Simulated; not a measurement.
Ideal-gas functions of `O[SiH]1[SiH2]S1` at 600 K and 1 bar, from a frequency run at PBE0-D4/def2-TZVP.

Molar mass 108.27 g/mol, point group C1 (symmetry number 1), electronic degeneracy 1, moments of inertia 93.633, 184.544, 241.223 u Å². Harmonic wavenumbers (cm⁻¹, unscaled): 174, 213, 303, 383, 433, 485, 572, 589, 609, 722, 779, 884, 928, 950, 2223, 2238, 2276, 3909.

Use S(trans) = R[1.5 ln M + 2.5 ln T − 1.1517]; rotational temperatures θ = 24.2544 K / I; S(rot) = R[ln(√π/σ · √(T³/θAθBθC)) + 1.5]; for each mode x = 1.438777 ν̃/T, S = R[x/(eˣ − 1) − ln(1 − e⁻ˣ)] and H = RT x/(eˣ − 1); 1 cm⁻¹ = 0.0119627 kJ/mol; R = 8.31446 J/(mol·K).

Problem. By hand: the entropy, in J/(mol·K).

Solution. Translation 181.8. Rotation: θ = 0.259, 0.1314, 0.1005 K, giving 120.6. Vibration, mode by mode: 15.64, 13.99, 11.15, 9.31, 8.37, 7.51, 6.31, 6.10, 5.87, 4.72, 4.23, 3.47, 3.19, 3.06, 0.26, 0.25, 0.23, 0.01, in all 103.7. Electronic 0.0. Sum 406.1 J/(mol·K).

Problem. By hand: H − E and G − E in kJ/mol, counted from the electronic energy.

Solution. Zero-point energy ½ × 18670 × 0.0119627 = 111.7; thermal vibration 34.6; translation, rotation and pV give 4 RT = 20.0. H − E = 166.3 kJ/mol, and G − E = 166.3 − 600 × 406.1/1000 = -77.4 kJ/mol.

Vibration gives 26 % of the entropy. The sum counts one conformer and one mirror image; others add a mixing term.

Wall-clock times of runs on this molecule (8 atoms): PBE0-D4/def2-TZVP relaxation, 32 s; PBE0-D4/def2-TZVP vibrational analysis, 2.2 min. They ran on 2 threads of Arm Neoverse V2. The hosts were shared, so the times are rough. The program was a development build.
